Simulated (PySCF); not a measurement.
Intended: B2F3 (SMILES F[B]B(F)F), doublet, geometry from GFN2-xTB, DF-MP2/def2-SVP (PySCF).

Here is a job for PySCF.
```python
from pyscf import gto, scf, mp

mol = gto.Mole()
mol.atom = '''
    F     2.29299500   -0.21454872   -0.03634749
    B     1.01680117   -0.10654716    0.07193145
    B    -0.53765834    0.04991990    0.01151107
    F    -1.17390469    1.22828679    0.13820113
    F    -1.38528077   -0.98227849   -0.14821060
'''
mol.basis = 'def2-svp'
mol.spin = 1
mol.verbose = 4
mol.build()

mf = scf.UHF(mol)
mf = mf.density_fit(auxbasis='def2-universal-jkfit')
mf.kernel()

pt = mp.MP2(mf, frozen=[1, 2, 3, 4, 5])
pt.kernel()
print('E(MP2) = %.10f' % pt.e_tot)
```

The log (banner, timings and long lists left out):

```
PySCF version 2.14.0

[INPUT] verbose = 4
[INPUT] num. atoms = 5
[INPUT] num. electrons = 37
[INPUT] charge = 0
[INPUT] spin (= nelec alpha-beta = 2S) = 1
[INPUT] symmetry False subgroup None
[INPUT] Mole.unit = angstrom
[INPUT] Symbol           X                Y                Z      unit          X                Y                Z       unit  Magmom
[INPUT]  1 F      2.292995000000  -0.214548720000  -0.036347490000 AA    4.333132554997  -0.405438321176  -0.068686801415 Bohr   0.0
[INPUT]  2 B      1.016801170000  -0.106547160000   0.071931450000 AA    1.921475734437  -0.201344951750   0.135930740243 Bohr   0.0
[INPUT]  3 B     -0.537658340000   0.049919900000   0.011511070000 AA   -1.016027011188   0.094334939166   0.021752769701 Bohr   0.0
[INPUT]  4 F     -1.173904690000   1.228286790000   0.138201130000 AA   -2.218358360442   2.321125635521   0.261162285805 Bohr   0.0
[INPUT]  5 F     -1.385280770000  -0.982278490000  -0.148210600000 AA   -2.617801260927  -1.856237324151  -0.280077442757 Bohr   0.0

nuclear repulsion = 131.276122396147
number of shells = 30
number of NR pGTOs = 120
number of NR cGTOs = 70
basis = def2-svp
ecp = {}

******** <class 'pyscf.df.df_jk.DFUHF'> ********
method = DFUHF
initial guess = minao
damping factor = 0
level_shift factor = 0
DIIS = <class 'pyscf.scf.diis.CDIIS'>
diis_start_cycle = 1
diis_space = 8
diis_damp = 0
SCF conv_tol = 1e-09
SCF conv_tol_grad = None
SCF max_cycles = 50
direct_scf = False
number electrons alpha = 19  beta = 18
Set gradient conv threshold to 3.16228e-05
******** <class 'pyscf.df.df.DF'> ********
auxbasis = def2-universal-jkfit
init E= -348.008482998841

cycle= 1 E= -347.36177006236  delta_E= 0.647  |g|= 0.532  |ddm|= 1.87
cycle= 2 E= -347.464284644325  delta_E= -0.103  |g|= 0.303  |ddm|= 0.605
cycle= 3 E= -347.495835584993  delta_E= -0.0316  |g|= 0.0469  |ddm|= 0.221
cycle= 4 E= -347.497782828707  delta_E= -0.00195  |g|= 0.0158  |ddm|= 0.0816
cycle= 5 E= -347.498295780533  delta_E= -0.000513  |g|= 0.0087  |ddm|= 0.0393
cycle= 6 E= -347.498489715993  delta_E= -0.000194  |g|= 0.00452  |ddm|= 0.0296
cycle= 7 E= -347.498536968863  delta_E= -4.73e-05  |g|= 0.00124  |ddm|= 0.0184
cycle= 8 E= -347.498540371348  delta_E= -3.4e-06  |g|= 0.000366  |ddm|= 0.00614
cycle= 9 E= -347.498540669409  delta_E= -2.98e-07  |g|= 0.00015  |ddm|= 0.00194
cycle= 10 E= -347.498540733287  delta_E= -6.39e-08  |g|= 6.6e-05  |ddm|= 0.000993
cycle= 11 E= -347.498540746243  delta_E= -1.3e-08  |g|= 2.14e-05  |ddm|= 0.000478
cycle= 12 E= -347.498540747459  delta_E= -1.22e-09  |g|= 7.63e-06  |ddm|= 0.00014
cycle= 13 E= -347.498540747545  delta_E= -8.62e-11  |g|= 2.92e-06  |ddm|= 3.06e-05
Extra cycle  E= -347.498540747556  delta_E= -1.04e-11  |g|= 1.74e-06  |ddm|= 7.81e-06
converged SCF energy = -347.498540747556  <S^2> = 0.75700315  2S+1 = 2.0069909

******** <class 'pyscf.mp.dfump2.DFUMP2'> ********
nocc = (np.int64(14), np.int64(13)), nmo = (65, 65)
frozen orbitals [1, 2, 3, 4, 5]
E(DFUMP2) = -348.13296955256  E_corr = -0.634428805004117
E(SCS-DFUMP2) = -348.105546243242  E_corr = -0.607005495686556
E_corr(same-spin) = -0.178048927290443
E_corr(oppo-spin) = -0.456379877713674
E(MP2) = -348.1329695526
```

Find the mistake and give the fix.

The frozen orbitals were listed from 1, but PySCF counts from 0. The run ends without an error, but with the wrong result: -348.13297 Eh against -348.18484 Eh for the correct input (32.55 kcal/mol). Signs: MP2 correlation energy -0.6344 Eh in place of -0.6863 Eh. Mend: frozen=5.
```diff
-pt = mp.MP2(mf, frozen=[1, 2, 3, 4, 5])
+pt = mp.MP2(mf, frozen=5)
 pt.kernel()
```
